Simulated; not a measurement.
Species: BF, charge 0, multiplicity 1. 
Coordinates optimised at B3LYP-D3(BJ)/def2-TZVP:
SMILES: [B]F
```xyz
2

B      0.0000     0.0000    -0.8132
F      0.0000     0.0000     0.4518
```

Basis-set convergence of Hartree-Fock and CCSD correlation energies (hartree) with the program. Conventions: valence correlation only, UHF/UKS for unpaired electrons, spin-orbit terms neglected. No relativistic terms.

| basis | functions | E(HF) | E(corr, CCSD) |
|---|---|---|---|
| def2-SVP | 28 | -124.00282 | -0.26258 |
| def2-TZVPP | 62 | -124.16219 | -0.33284 |
| def2-QZVPP | 114 | -124.16801 | -0.35857 |

Question: Extrapolate the correlation energy of the two largest sets (X = 3 and 4) as X^-3.

Answer: E(corr) = (64·(-0.35857) - 27·(-0.33284))/37 = -0.3773 Eh, an estimate of the basis-set limit. The largest set recovers 95.0 % of it.
